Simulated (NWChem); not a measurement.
```json
[
 {"": "A", "SMILES": "F[Se]F", "formula": "SeF2", "geometry optimised at": "PBE0/def2-SVP"},
 {"": "B", "SMILES": "[SiH3][Sn][I]", "formula": "SnSiH3I, singlet", "geometry optimised at": "PBE0/def2-SVP"},
 {"": "C", "SMILES": "F[Te]F", "formula": "TeF2", "geometry optimised at": "PBE0/def2-SVP"},
 {"": "D", "SMILES": "[F][Cd][F]", "formula": "CdF2", "geometry optimised at": "PBE0/def2-SVP"}
]
```

Q: Rank by lowest singlet excitation energy, lowest first, as NWChem gives it at PBE0/def2-SVPD, TDA; def2 core potentials past Kr.

A: B (1.89 eV), C (2.32 eV), A (2.96 eV), D (5.94 eV)
